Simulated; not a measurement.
The input (input.yaml):

```yaml
crystal:
  periodic: [false, false, false]
  atoms:
    - { symbol: "N", position_ang: [-0.005586, 0.036876, -0.731571] }
    - { symbol: H, position_ang: [0.398999, 0.898163, -1.058133] }
    - { symbol: H, position_ang: [0.519245, -0.717526, -1.140946] }
    - { symbol: H, position_ang: [-0.941935, -0.014151, -1.095985] }
    - { symbol: Br, position_ang: [0.02046, -0.137809, 2.727692] }
    - { symbol: H, position_ang: [0.008917, -0.065552, 1.298944] }
basis:
  gaussian: { orbitals: def2-SVP }
hamiltonian:
  xc: hf
md:
  timestep: 0.5
  n_steps: 500
  ensemble: nve
  temperature: 500.0
  initial_velocities: maxwell_boltzmann
  seed: 487578
  masses: [{ species: H, mass: 10.0 }]
scf:
  lower_state_search: "off"
```

Command:

```bash
$ dft run input.yaml --threads 1 --pin off --max-ram 2048MiB --backend cpu --events-out ev --progress --plain --runs-dir out
```

Hardware: 1 thread of Intel(R) Xeon(R) Platinum 8259CL CPU @ 2.50GHz (Skylake/Cascade Lake) (shared host).

Problem. Roughly how long does this run take, and how much memory?

Solution. 6.6 min, with a peak of 0.13 GiB, for 501 ionic steps.
